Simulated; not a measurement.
Species: the protactinium ion Pa0.5+. Configuration: [Rn] 5f2.5 6d1 7s1 (fractional occupations, a model configuration). All-electron calculation, scalar-relativistic Kohn-Sham, BLYP, spin-unpolarised, spherical densities, finite nucleus; Fermi nuclear charge, rms radius 5.6995 fm. Program: a radial shooting solver on a logarithmic mesh with Libxc functionals.

Normalised radial functions P(r) = r R(r), r in bohr:

```
   r/bohr * 5d, o 6p, + 6d (the largest magnitude, 1.21, reaches the edge; | marks zero, & curves that meet)
0.0005508                             &
0.0007585                             &
 0.001045                             &
 0.001438                             &
 0.001981                             &
 0.002728                             &
 0.003757                             &
 0.005173                             &o
 0.007124                             &o
 0.009811                             &o
  0.01351                             & o
  0.01861                             +* o
  0.02562                             |+*o
  0.03529                             |+ o*
   0.0486                             | &    *
  0.06692                            o| +      *
  0.09216                         o   |  +      *
   0.1269                         o   | +   *
   0.1748                         *  +o
   0.2407               *          +  |     o
   0.3315                *         +  |    o
   0.4565                        o    |+ *
   0.6286                   o         |    +                *
   0.8657                           o |   +                      *
    1.192                           + |           o     *
    1.642                    +        |      *           o
    2.261                +            | *            o
    3.114                 +           *      o
    4.288                    +        * o
    5.905                        +    &
    8.132                           + &
     11.2                             &
```

5d: eigenvalue -93.395 eV, 2 radial nodes at r = 0.158, 0.435 bohr, <r> = 0.908 bohr, 90 % of the charge inside 1.32 bohr. 6p: eigenvalue -23.643 eV, 4 radial nodes at r = 0.0604, 0.172, 0.397, 0.907 bohr, <r> = 1.88 bohr, 90 % of the charge inside 2.73 bohr. 6d: eigenvalue -4.179 eV, 3 radial nodes at r = 0.157, 0.423, 1.11 bohr, <r> = 3.35 bohr, 90 % of the charge inside 5.27 bohr.

Cost: the run behind this took 0.2 s (wall time) on one thread (processor not recorded).
